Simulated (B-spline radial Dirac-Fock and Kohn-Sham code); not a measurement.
**Run log: No**

ΔSCF core binding energies without Breit or QED terms, calculated with a B-spline atomic structure program. Keys: rel is the Hamiltonian (dirac, or spin-free x2c and nr, where L3 and M5 stand for the whole 2p and 3d shells), method is hf or an exchange,correlation pair (spin-unpolarised, also for the hole states), nuc the nuclear model, radius_factor scales its radius, rmax is the box in bohr, h the logarithmic mesh step, order the B-spline order, points the quadrature points per cell, c_factor scales the speed of light, and damp, ndamp, maxit and tol steer the iteration. The run stops when the commutator error falls below 10·tol·max(1, Z/10), or the numerical noise floor, and the energy has settled to about 1e-8 Ha; the virial ratio is −V/T.

Input (task.json):

```json
{"items": [{"Z": 102, "q": 0, "cfg": [[1, 0, 2], [2, 0, 2], [2, 1, 6], [3, 0, 2], [3, 1, 6], [3, 2, 10], [4, 0, 2], [4, 1, 6], [4, 2, 10], [4, 3, 14], [5, 0, 2], [5, 1, 6], [5, 2, 10], [5, 3, 14], [6, 0, 2], [6, 1, 6], [7, 0, 2]], "A": 259, "rrms": 5.8989, "do": "settings", "holes": ["K", "L3", "M5"],
  "settings": [{"rel": "dirac", "method": "hf", "nuc": "fermi", "radius_factor": 0.8, "rmax": 45.0, "h": 0.3, "order": 9, "points": 10, "c_factor": 1.0, "maxit": 60, "damp": 0.0, "ndamp": 3, "tol": 1e-08}]}]}
```

Command: `python xray2_run.py task.json out`

Ground-state iterations:

```
iter   energy (Ha)        error
   1   -36749.49881498  5.60e+00
   2   -36665.87211218  1.15e+00
   3   -36708.47744281  1.62e+00
   4   -36552.17269512  2.14e+00
   5   -36669.93185305  2.55e+00
   6   -36739.14255635  9.24e-01
   7   -36752.05845794  3.28e-01
   8   -36753.96496569  2.75e-02
   9   -36754.00633939  3.30e-02
  10   -36754.02438851  9.44e-03
  11   -36754.02616944  4.87e-04
  12   -36754.02617932  1.14e-04
  13   -36754.02617988  2.24e-05
  14   -36754.02617992  4.91e-06
  15   -36754.02617993  3.50e-07
```

The ground state converged in 15 iterations, with total energy -36754.02618 Ha, virial ratio 1.76468 and highest orbital energy -5.70 eV. ΔSCF binding energies: K (1s) 150404.9 eV, L3 (2p3/2) 21936.2 eV, M5 (3d5/2) 4757.2 eV.
